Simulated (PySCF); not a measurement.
Estimate the missing entries of this data sheet.

C₄GeN₄.
Numbering: `[N:1]#[C:2][Ge:3]([C:4]#[N:5])([C:6]#[N:7])[C:8]#[N:9]`

```tsv
property	level	value
point group	PBE0-D3(BJ)/def2-SVP	Td
rotational constants A, B, C	PBE0-D3(BJ)/def2-SVP	1.092, 1.089, 1.087 GHz
dipole moment	PBE0/def2-SVPD	?
HOMO energy	PBE0/def2-SVPD	-11.39 eV
LUMO energy	PBE0/def2-SVPD	-2.83 eV
lowest singlet excitation	TDDFT PBE0/def2-SVPD	6.69 eV (185 nm, f = 0.000)
lowest triplet excitation (Tamm–Dancoff)	TDA PBE0/def2-SVPD	?
static isotropic polarisability	PBE0/def2-SVPD	82.2 au
electronic spatial extent ⟨r²⟩ about the centre of nuclear charge	PBE0/def2-SVPD	?
13C chemical shifts (computed TMS as zero) by class	GIAO B3LYP/pcSseg-2	?
isotropic shieldings of nuclei other than C and H, by class	GIAO B3LYP/pcSseg-2	?
largest of the computed one-bond spin–spin couplings (means over like bonds)	B3LYP/pcJ-1 (pcSseg-1 on Ge)	15N–13C -11.4 (N1–C2 and 3 like it) Hz
```

Electronic properties: PySCF, gas phase, density fitting. Geometry: PBE0-D3(BJ)/def2-SVP; no solvent, vibrations or thermal averaging. Relativistic effects, spin–orbit coupling among them, are left out although an element past zinc is present. Atoms bound to Ge lack the heavy atom's spin–orbit term in their shielding, so their NMR values are less reliable.

(1) The isotropic shieldings of nuclei other than C and H, by class?

(2) What is the dipole moment?

(3) The electronic spatial extent ⟨r²⟩ about the centre of nuclear charge?

(4) The 13C chemical shifts (computed TMS as zero) by class?

(5) What is the lowest triplet excitation (Tamm–Dancoff)?

Answers

(1) -123 (N1/N5/N7/N9), 1586 (Ge3) ppm.

(2) 0.00 D by symmetry (numerical residue 0.03 D).

(3) 1402 bohr².

(4) 114.5 (C2/C4/C6/C8) ppm.

(5) 5.56 eV.

The rotational constants are those of a spherical top; the small spread among constants that symmetry makes equal is optimisation noise. Point group Td forbids a permanent dipole, so the rigid molecule has no electric-dipole pure rotational spectrum. No computed singlet falls in the visible range (750 to 380 nm, 1.65 to 3.26 eV); S1 lies 3.43 eV above its blue end. The principal polarisabilities are 82.1, 82.2 and 82.3 au; their mean is the isotropic value. In wavenumbers S1 is 53900 cm⁻¹ (1 eV = 8065.54 cm⁻¹). The polarisability is 12.18 Å³ as a volume (1 au = 0.148185 Å³), or 0.98 au for each of the 84 electrons.

Run times: 4 timed runs behind this (inputs of 9 atoms) took 72 s to 2.9 min of wall time each, on one thread (processor not recorded). Of these: B3LYP/pcSseg-2 NMR shielding, 72 s; PBE0-D3(BJ)/def2-SVP geometry optimisation, 77 s; TDDFT PBE0/def2-SVPD, 2.9 min. Each time covers all that its run computed.
